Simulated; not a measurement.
Q: These are the eigenvalues of the occupied orbitals of an atom or ion with whole-number occupations (eV). All-electron calculation, scalar-relativistic Kohn-Sham, BLYP, spin-polarised, spherical densities, finite nucleus; Fermi nuclear charge, rms radius of each element as measured or else 0.836 A^(1/3) + 0.57 fm. Program: a radial shooting solver on a logarithmic mesh with Libxc functionals.

| orbital | eigenvalue |
|---|---|
| 1s down | -139017.6 |
| 1s up | -139017.6 |
| 2s up | -26769.98 |
| 2s down | -26769.95 |
| 2p up | -21625.15 |
| 2p down | -21625.12 |
| 3s up | -6928.890 |
| 3s down | -6928.325 |
| 3p up | -5524.445 |
| 3p down | -5523.844 |
| 3d up | -4439.247 |
| 3d down | -4438.765 |
| 4s up | -1852.044 |
| 4s down | -1851.672 |
| 4p up | -1394.570 |
| 4p down | -1394.261 |
| 4d up | -981.3502 |
| 4d down | -981.0028 |
| 4f up | -560.8387 |
| 4f down | -560.2910 |
| 5s up | -439.1095 |
| 5s down | -437.3785 |
| 5p up | -292.9185 |
| 5p down | -290.7325 |
| 5d up | -152.1819 |
| 5d down | -149.6756 |
| 6s up | -77.1426 |
| 6s down | -74.8952 |
| 6p up | -42.5878 |
| 6p down | -40.8048 |
| 5f up | -24.2527 |
| 5f down | -21.7917 |
| 6d up | -15.0131 |

Which element is it, and in what charge state? The configuration may be excited. Open shells, if any, are filled with parallel spins first.

A: Z = 99, einsteinium, charge +2: Es2+ in [Rn] 5f10 6d1. The list shows which subshells hold electrons but not how many an open one holds; the 1s level, -5108.8 hartree, gives Z - s = 101.1 by -(Z - s)^2/2, which with screening and relativity narrows Z to a few neighbours, and the depths of the outer levels then fix element, charge and occupations together.

Timing: the calculation behind this took 0.41 s of wall time on one thread (processor not recorded).
